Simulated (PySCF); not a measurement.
Predicted microwave data (CAM-B3LYP/def2-SVPD in PySCF (dipole) on a GFN2-xTB geometry, gas phase) for one isomer of C5H4ClFO:

- Rotational constants: A = 2474, B = 1220, C = 816.9 MHz
- Dipole components: |μa| = 3.03 D, |μb| = 2.19 D, |μc| = 0.00 D
- Inertial defect: 0.00 u·Å²
- κ: -0.51

Question: Which structure is it? (One computed conformer of each.)
A. `[CH2:1]=[CH:2]/[CH:3]=[C:4](/[Cl:5])[C:6](=[O:7])[F:8]` with C1–C2–C3–C4 180°, C3–C4–C6–O7 0°
B. `F[C@@H]1C=CO/C1=C/Cl`

Answer: A. It is C=C/C=C(/Cl)C(=O)F, an asymmetric top, point group Cs. The candidates at the same level (rigid rotor, commonest isotopes):

```csv
SMILES,A (MHz),B (MHz),C (MHz),μa (D),μb (D),μc (D),Δ (u·Å²),point group,rotor
F[C@@H]1C=CO/C1=C/Cl,3467,1242,960.5,2.01,1.15,1.15,-26.47,C1,asymmetric top
C=C/C=C(/Cl)C(=O)F,2474,1220,816.9,3.03,2.19,0.00,0.00,Cs,asymmetric top
```

`F[C@@H]1C=CO/C1=C/Cl` has A 40 % too high. In the right answer the mirror of this Cs structure is the ab plane, so μc vanishes by symmetry. No structure here is proved a minimum.

Time and hardware: of two timed runs behind this (TDDFT CAM-B3LYP/def2-SVPD; inputs of 12 atoms), the shorter took 73 s of wall time and the longer 1.8 min, on one thread of Arm Neoverse N1 (where recorded). Some hosts were shared with other jobs.
